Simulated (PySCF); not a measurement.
**Cost of excited-state runs on `C[Si@H](S)CCC#N`, C4H9NSSi**

Cartesian coordinates in Å; atom numbers follow the order of the lines, from 1:
```xyz
16

C    -1.5702    1.0543    0.4347
Si   -1.0060   -0.6449   -0.1812
S    -0.6721   -1.9452    1.5213
C     0.6704   -0.6371   -1.0909
C     1.8463   -0.1357   -0.2416
C     1.7524    1.2780    0.0073
N     1.6701    2.4050    0.1828
H    -1.6617    1.7537   -0.3900
H    -0.8649    1.4793    1.1446
H    -2.5385    0.9938    0.9247
H    -2.0080   -1.2853   -1.0360
H    -1.7885   -1.6376    2.1575
H     0.8994   -1.6551   -1.4100
H     0.5975   -0.0327   -1.9958
H     2.7945   -0.3213   -0.7572
H     1.8718   -0.6601    0.7184
```

PySCF with density fitting, on 1 thread of an Arm Neoverse V2, shared host. Command: `OMP_NUM_THREADS=1 python excited_run.py task.json out`

Problem. How long does this run take, and how much memory?
- open-shell absorption, PBE50/def2-SVP; 8 states; spin flip; reference multiplicity 3

Solution. 
| run | level | basis functions | wall time | peak memory (GiB) |
| --- | --- | --- | --- | --- |
| open-shell absorption | PBE50/def2-SVP | 151 | 27 s | 0.57 |

Times from a shared host are rough.
